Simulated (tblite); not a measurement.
Compound: C₂H₇FGe₂S₂.
Atom-mapped SMILES: `[F:1][CH2:2][Ge@H:3]1[CH2:4][S:5][GeH2:6][S:7]1` (hydrogens: H8, H9 on C2; H10 on Ge3; H11, H12 on C4; H13, H14 on Ge6)

Computed with GFN2-xTB (tblite), gas phase: L-BFGS steps from a force-field or distance-geometry start until the largest atomic force falls under 0.01 eV/Å.

At the end of the run (lengths in Å): C2–Ge3 2.007, Ge3–C4 2.005, C2–H8 1.092, S5–Ge6 2.223, Ge6–H13 1.518, C4–S5 1.829, Ge3–H10 1.518, S5–Ge6–S7 108.9°, Ge3–C4–S5 113.2°, C4–Ge3–S7 106.5°, F1–C2–Ge3 106.0°, F1–C2–Ge3–C4 72°, C2–Ge3–C4–S5 80°, Ge3–C4–S5–Ge6 37°, H8–C2–Ge3–C4 -170°, H10–Ge3–C2–F1 -50°.

Question: These geometries were met on the way; a selection of coordinates is given. Order them by energy above the end point, lowest first.
A. C2–Ge3 1.925, Ge3–C4 1.932, C2–H8 1.131, S5–Ge6 2.238, Ge6–H13 1.545, C4–S5 1.822, Ge3–H10 1.542, S5–Ge6–S7 100.1°, Ge3–C4–S5 106.7°, C4–Ge3–S7 100.7°, F1–C2–Ge3 110.8°, F1–C2–Ge3–C4 171°, C2–Ge3–C4–S5 57°, Ge3–C4–S5–Ge6 46°, H8–C2–Ge3–C4 -71°, H10–Ge3–C2–F1 44°
B. C2–Ge3 2.012, Ge3–C4 2.003, C2–H8 1.097, S5–Ge6 2.232, Ge6–H13 1.517, C4–S5 1.839, Ge3–H10 1.508, S5–Ge6–S7 108.7°, Ge3–C4–S5 108.6°, C4–Ge3–S7 101.7°, F1–C2–Ge3 108.3°, F1–C2–Ge3–C4 170°, C2–Ge3–C4–S5 56°, Ge3–C4–S5–Ge6 45°, H8–C2–Ge3–C4 -72°, H10–Ge3–C2–F1 43°
C. C2–Ge3 2.019, Ge3–C4 2.002, C2–H8 1.087, S5–Ge6 2.258, Ge6–H13 1.540, C4–S5 1.856, Ge3–H10 1.498, S5–Ge6–S7 106.5°, Ge3–C4–S5 109.1°, C4–Ge3–S7 100.8°, F1–C2–Ge3 107.3°, F1–C2–Ge3–C4 172°, C2–Ge3–C4–S5 54°, Ge3–C4–S5–Ge6 46°, H8–C2–Ge3–C4 -72°, H10–Ge3–C2–F1 46°
D. C2–Ge3 1.993, Ge3–C4 1.971, C2–H8 1.084, S5–Ge6 2.250, Ge6–H13 1.544, C4–S5 1.850, Ge3–H10 1.498, S5–Ge6–S7 102.4°, Ge3–C4–S5 107.5°, C4–Ge3–S7 100.5°, F1–C2–Ge3 107.7°, F1–C2–Ge3–C4 172°, C2–Ge3–C4–S5 55°, Ge3–C4–S5–Ge6 46°, H8–C2–Ge3–C4 -72°, H10–Ge3–C2–F1 45°
E. C2–Ge3 2.016, Ge3–C4 2.006, C2–H8 1.095, S5–Ge6 2.233, Ge6–H13 1.526, C4–S5 1.832, Ge3–H10 1.514, S5–Ge6–S7 108.4°, Ge3–C4–S5 112.0°, C4–Ge3–S7 104.3°, F1–C2–Ge3 106.9°, F1–C2–Ge3–C4 161°, C2–Ge3–C4–S5 73°, Ge3–C4–S5–Ge6 32°, H8–C2–Ge3–C4 -81°, H10–Ge3–C2–F1 36°

Answer: E (0.053 eV), B (0.086 eV), C (0.141 eV), D (0.241 eV), A (0.415 eV).

| step | E above end (eV) | rms distance from the end, all atoms (Å) | largest force (eV/Å) | rms shift of all bonds from the end (Å) |
| --- | --- | --- | --- | --- |
| 39 | 0.053 | 0.748 | 0.078 | 0.005 |
| 13 | 0.086 | 0.822 | 0.173 | 0.005 |
| 4 | 0.141 | 0.829 | 0.628 | 0.017 |
| 2 | 0.241 | 0.833 | 0.493 | 0.018 |
| 0 | 0.415 | 0.839 | 1.640 | 0.034 |

Rows stand in the order of the answer.

The GFN2-xTB geometry optimisation behind this (14 atoms in its input) took 3.5 s of wall time on one thread of Arm Neoverse N1, with a peak memory of 0.18 GiB. The host was shared with other jobs.
